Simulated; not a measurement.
Relaxation of a periodic cell of 33 atoms, BC₃₂ (surface graphene monolayer, adsorbate B), to a largest force component of 0.03 eV/Å in at most 60 steps.

Computed with DFT PBE, scalar-relativistic, plane waves, PAW. Settings: cutoff 420 eV, k mesh 2x2x1, gaussian smearing 0.02 eV, spin collinear.

```xyz
33
Lattice="9.8640 0.0000 0.0000 -4.9320 8.5425 0.0000 0.0000 0.0000 11.0000" Properties=species:S:1:pos:R:3
C 0.000 0.000 1.000
C 1.233 0.712 1.000
C -1.233 2.136 1.000
C 0.000 2.847 1.000
C -2.466 4.271 1.000
C -1.233 4.983 1.000
C -3.699 6.407 1.000
C -2.466 7.119 1.000
C 2.466 0.000 1.000
C 3.699 0.712 1.000
C 1.233 2.136 1.000
C 2.466 2.847 1.000
C 0.000 4.271 1.000
C 1.233 4.983 1.000
C -1.233 6.407 1.000
C 0.000 7.119 1.000
C 4.932 0.000 1.000
C 6.165 0.712 1.000
C 3.699 2.136 1.000
C 4.932 2.847 1.000
C 2.466 4.271 1.000
C 3.699 4.983 1.000
C 1.233 6.407 1.000
C 2.466 7.119 1.000
C 7.398 0.000 1.000
C 8.631 0.712 1.000
C 6.165 2.136 1.000
C 7.398 2.847 1.000
C 4.932 4.271 1.000
C 6.165 4.983 1.000
C 3.699 6.407 1.000
C 4.932 7.119 1.000
B 1.821 7.624 2.400
```

Question: Where does it end, and by what steps?

Answer: The run converged. Limits of this set-up: coarse k mesh, slab without dipole correction. After 7 steps the energy has fallen by 0.635 eV; B33 moved furthest, 0.75 Å.

```json
{"step": "0", "energy less start (eV)": "0.0000", "largest force component (eV/Å)": "3.129", "accepted": "yes"}
{"step": "1", "energy less start (eV)": "-0.2709", "largest force component (eV/Å)": "1.998", "accepted": "yes"}
{"step": "2", "energy less start (eV)": "-0.4815", "largest force component (eV/Å)": "0.389", "accepted": "yes"}
{"step": "3", "energy less start (eV)": "-0.5620", "largest force component (eV/Å)": "0.306", "accepted": "yes"}
{"step": "4", "energy less start (eV)": "-0.6138", "largest force component (eV/Å)": "0.168", "accepted": "yes"}
{"step": "5", "energy less start (eV)": "-0.6333", "largest force component (eV/Å)": "0.103", "accepted": "yes"}
{"step": "6", "energy less start (eV)": "-0.6346", "largest force component (eV/Å)": "0.044", "accepted": "yes"}
{"step": "7", "energy less start (eV)": "-0.6350", "largest force component (eV/Å)": "0.009", "accepted": "yes"}
```

```xyz
33
Lattice="9.8640 0.0000 0.0000 -4.9320 8.5425 0.0000 0.0000 0.0000 11.0000" Properties=species:S:1:pos:R:3
C -0.011 0.000 1.005
C 1.212 0.708 0.979
C -1.247 2.132 0.975
C -0.015 2.841 0.960
C -2.485 4.261 0.967
C -1.252 4.971 0.968
C -3.720 6.398 0.980
C -2.486 7.115 0.979
C 2.447 -0.009 0.978
C 3.681 0.708 0.980
C 1.213 2.135 0.968
C 2.447 2.846 0.967
C -0.024 4.265 0.960
C 1.208 4.975 0.974
C -1.251 6.398 0.980
C -0.028 7.106 1.005
C 4.904 0.000 1.005
C 6.131 0.717 1.009
C 3.680 2.135 0.968
C 4.908 2.841 0.960
C 2.446 4.264 0.972
C 3.685 4.975 0.974
C 1.199 6.390 1.009
C 2.446 7.089 1.105
C 7.378 0.018 1.106
C 8.626 0.717 1.009
C 6.140 2.132 0.975
C 7.379 2.842 0.973
C 4.917 4.265 0.960
C 6.145 4.971 0.968
C 3.694 6.390 1.009
C 4.921 7.106 1.005
B 2.446 7.824 2.766
```

Whether the end is a true minimum wasn't checked by a vibrational analysis.

The run took 2.6 min on 4 threads of Intel(R) Xeon(R) Platinum 8488C (Sapphire Rapids), on a shared host, peak memory 2.3 GiB.
